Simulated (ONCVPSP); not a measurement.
Logarithmic derivatives: titanium, ONCV

titanium (Ti), optimised norm-conserving Vanderbilt (ONCV), made with ONCVPSP 4.0.1 (PW91, scalar-relativistic). Core [Ne] 3s2, reference 3p6 3d2 4s1.75 4p0.25. Waves: 4s: rc 2.30 bohr, ncon 4, nbas 7, qcut 2.3 1/bohr, 2 projectors, debl 1.7 Ha; 3p+4p: rc 1.90 bohr, ncon 4, nbas 9, qcut 9 1/bohr, 2 projectors; 3d: rc 1.25 bohr, ncon 3, nbas 7, qcut 7.6 1/bohr, 2 projectors, debl 3.5 Ha. Local part: polynomial inside 1.25 bohr (lpopt 4, dvloc0 4 Ha). Core correction: Teter function, fcfact 3.25, rcfact 1.1.

The phase is arctan(r·R′/R) of the radial function R(r), unwrapped; energies in Ha, scanned from -3 to 5 Ha. A pole is an energy at which the radial function vanishes at the test radius. The pseudo phase is shifted by a multiple of π to meet the all-electron one at the reference energy, and phase errors are pseudo minus all-electron; the curves can meet again beyond the range given. Levels narrower than the energy grid can be missing from the lists of poles.

**Question.** For each channel, where are the poles, and over which energies does the pseudopotential scatter like the atom?

**Answer.**

| channel | radius (bohr) | reference energy (Ha) | poles, all-electron | poles, pseudo | unbroken range about the reference energy with phases within 0.05 rad | phase error 1 Ha above the reference energy (rad) |
| --- | --- | --- | --- | --- | --- | --- |
| s | 2.33 | -0.17 | -2.28, 1.84 | 1.77, 2.01 | -1.9 to 1.8 | -0.004 |
| p | 1.93 | -0.06 | -1.20, 4.32 | -1.20, 4.31 | the whole range | -0.000 |
| d | 1.27 | -0.17 | 1.78 | 1.78 | the whole range | +0.000 |

Note: no bound ghost flagged; GHOST(+) flagged for s at 49.9 eV.

Phases in the p channel:

```json
{"E (Ha)": "-2.98", "all-electron": "1.225", "pseudo": "1.225"}
{"E (Ha)": "-2.76", "all-electron": "1.189", "pseudo": "1.189"}
{"E (Ha)": "-2.54", "all-electron": "1.139", "pseudo": "1.139"}
{"E (Ha)": "-2.32", "all-electron": "1.058", "pseudo": "1.058"}
{"E (Ha)": "-2.10", "all-electron": "0.907", "pseudo": "0.907"}
{"E (Ha)": "-1.88", "all-electron": "0.515", "pseudo": "0.515"}
{"E (Ha)": "-1.66", "all-electron": "-0.579", "pseudo": "-0.579"}
{"E (Ha)": "-1.44", "all-electron": "-1.312", "pseudo": "-1.312"}
{"E (Ha)": "-1.22", "all-electron": "-1.558", "pseudo": "-1.558"}
{"E (Ha)": "-1.00", "all-electron": "-1.681", "pseudo": "-1.681"}
{"E (Ha)": "-0.78", "all-electron": "-1.766", "pseudo": "-1.766"}
{"E (Ha)": "-0.56", "all-electron": "-1.838", "pseudo": "-1.838"}
{"E (Ha)": "-0.34", "all-electron": "-1.912", "pseudo": "-1.912"}
{"E (Ha)": "-0.12", "all-electron": "-1.997", "pseudo": "-1.997"}
{"E (Ha)": "0.10", "all-electron": "-2.106", "pseudo": "-2.106"}
{"E (Ha)": "0.32", "all-electron": "-2.258", "pseudo": "-2.258"}
{"E (Ha)": "0.54", "all-electron": "-2.487", "pseudo": "-2.487"}
{"E (Ha)": "0.76", "all-electron": "-2.835", "pseudo": "-2.835"}
{"E (Ha)": "0.98", "all-electron": "-3.287", "pseudo": "-3.287"}
{"E (Ha)": "1.20", "all-electron": "-3.706", "pseudo": "-3.706"}
{"E (Ha)": "1.42", "all-electron": "-3.999", "pseudo": "-3.999"}
{"E (Ha)": "1.64", "all-electron": "-4.187", "pseudo": "-4.188"}
{"E (Ha)": "1.86", "all-electron": "-4.312", "pseudo": "-4.312"}
{"E (Ha)": "2.08", "all-electron": "-4.399", "pseudo": "-4.399"}
{"E (Ha)": "2.30", "all-electron": "-4.463", "pseudo": "-4.463"}
{"E (Ha)": "2.52", "all-electron": "-4.512", "pseudo": "-4.512"}
{"E (Ha)": "2.74", "all-electron": "-4.551", "pseudo": "-4.551"}
{"E (Ha)": "2.96", "all-electron": "-4.583", "pseudo": "-4.584"}
{"E (Ha)": "3.18", "all-electron": "-4.611", "pseudo": "-4.611"}
{"E (Ha)": "3.40", "all-electron": "-4.634", "pseudo": "-4.635"}
{"E (Ha)": "3.62", "all-electron": "-4.655", "pseudo": "-4.656"}
{"E (Ha)": "3.84", "all-electron": "-4.675", "pseudo": "-4.675"}
{"E (Ha)": "4.06", "all-electron": "-4.692", "pseudo": "-4.693"}
{"E (Ha)": "4.28", "all-electron": "-4.709", "pseudo": "-4.710"}
{"E (Ha)": "4.50", "all-electron": "-4.726", "pseudo": "-4.727"}
{"E (Ha)": "4.72", "all-electron": "-4.742", "pseudo": "-4.743"}
{"E (Ha)": "4.94", "all-electron": "-4.758", "pseudo": "-4.760"}
```

Timing: the ONCVPSP run behind this took 3.7 s on one thread (processor not recorded).
